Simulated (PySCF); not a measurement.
## Spinor energies of Rn⁶⁵⁺ (radon, charge +65)

Start: [Ar] 3d3; 3d3/2 filled at m_j = -1/2, +1/2, +3/2. Calculated with PySCF 2.14 in an uncontracted even-tempered set (15 s from 22 bohr⁻², ratio 2.8; 13 p from 29 bohr⁻², ratio 2.8; 8 d from 29 bohr⁻², ratio 2.8; 3 f from 91 bohr⁻², ratio 3): generalised Hartree-Fock with the X2C-1e Hamiltonian and a Gaussian nucleus; one run each with spin-orbit coupling (SO) switched off, then screened by Boettger's factors.

```
spinor shell  electrons  ε, spin-free (eV)  ε, screened SO (eV)  weight of nominal j (screened SO)  rms radius, screened SO (bohr)
       1s1/2          2          -103946.8            -103887.7                              1.000                          0.0169
       2s1/2          2           -23010.6             -22988.1                              1.000                          0.0678
       2p1/2          2           -20287.5             -22323.3                              1.000                          0.0571
       3s1/2          2            -8802.4              -8795.1                              1.000                           0.168
       3p1/2          2            -8000.4              -8535.5                              1.000                           0.158
       3p3/2          4            -8000.4              -7791.2                              1.000                           0.174
       3d3/2          3            -7385.2              -7461.0                              0.999                           0.148
```

Question: Where does 2p3/2 lie, and what is the 2p spin-orbit splitting (screened SO)?

Answer: At -19513.7 eV, 2809.5 eV above 2p1/2.

| quantity | spin-free | screened SO |
| --- | --- | --- |
| E (hartree) | -19018.43180 | -19078.40254 |
| M_J | 3/2 | 3/2 |
| ⟨J²⟩ | 6.750 | 3.754 |
| ⟨L²⟩ | 12.000 | 7.527 |
| ⟨S²⟩ | 3.750 | 2.103 |

Each row is a mean over spinors that exchange with the open shell spreads, by up to 30.850 eV (3p1/2).

Breit and QED terms are absent; they matter most for the inner s and p1/2 levels.

Densities and radii are taken from the X2C orbitals without a picture-change correction, which distorts them close to the nucleus.

Without spin-orbit coupling the j labels of p, d and f shells carry no meaning; the spin-free column gives the mean over the occupied spinors of each nl shell, and its ⟨J²⟩ belongs to a mixture of degenerate components.

Of two timed runs behind this, the shorter took 5.5 s of wall time and the longer 15 s, on one thread of Arm Neoverse V1. The hosts were shared, so the times are rough. Work shared with other runs, such as the integrals, isn't counted.
